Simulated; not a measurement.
Cu(IH)F (C₃H₄CuFN₂). Charge 0, multiplicity 3. Geometry PBE0-D4/def2-SVP, that of the neutral singlet; atoms count from 1.

```xyz
11

Cu    1.8960    0.3533   -1.6719
C     0.5109    0.0949   -0.4507
N     0.0082   -1.0681    0.0269
C    -1.0214   -0.8779    0.9224
C    -1.1838    0.4671    1.0221
N    -0.2447    1.0237    0.1816
H     0.3693   -1.9681   -0.2607
H    -1.5466   -1.6949    1.4082
H    -1.8788    1.0571    1.6123
H    -0.1121    2.0155    0.0338
F     3.2030    0.5975   -2.8240
```

At PBE0-D4/def2-TZVP a singlet of charge 0 lies 3.98 eV below the triplet at the same geometry.

Q: Estimate the Mulliken populations from the PBE0/def2-TZVP orbitals of the program.

A: 
```csv
atom,charge (e),spin (α − β),d electrons
Cu1,0.61,1.07,9.37
C2,-0.22,0.61,–
N3,-0.23,0.13,–
C4,-0.10,0.02,–
C5,-0.10,0.02,–
N6,-0.23,0.13,–
H7,0.22,-0.01,–
H8,0.15,0.00,–
H9,0.15,0.00,–
H10,0.22,-0.01,–
F11,-0.49,0.04,–
```
Mulliken values depend strongly on the basis.

Q: Where does the spin sit?

A: Summed by element: Cu 1.07, C 0.65, N 0.26, H -0.02, F 0.04, of 2 unpaired in all. Largest on single atoms: Cu1 1.07, C2 0.61, N3 0.13.

Q: And the Mayer bond orders between heavy atoms (over 0.3)?

A: Cu1–C2 1.13 (1.86 Å); Cu1–F11 0.81 (1.76 Å); C2–N3 1.06 (1.35 Å); C2–N6 1.06 (1.35 Å); N3–C4 1.10 (1.38 Å); C4–C5 1.76 (1.36 Å); C5–N6 1.10 (1.38 Å).
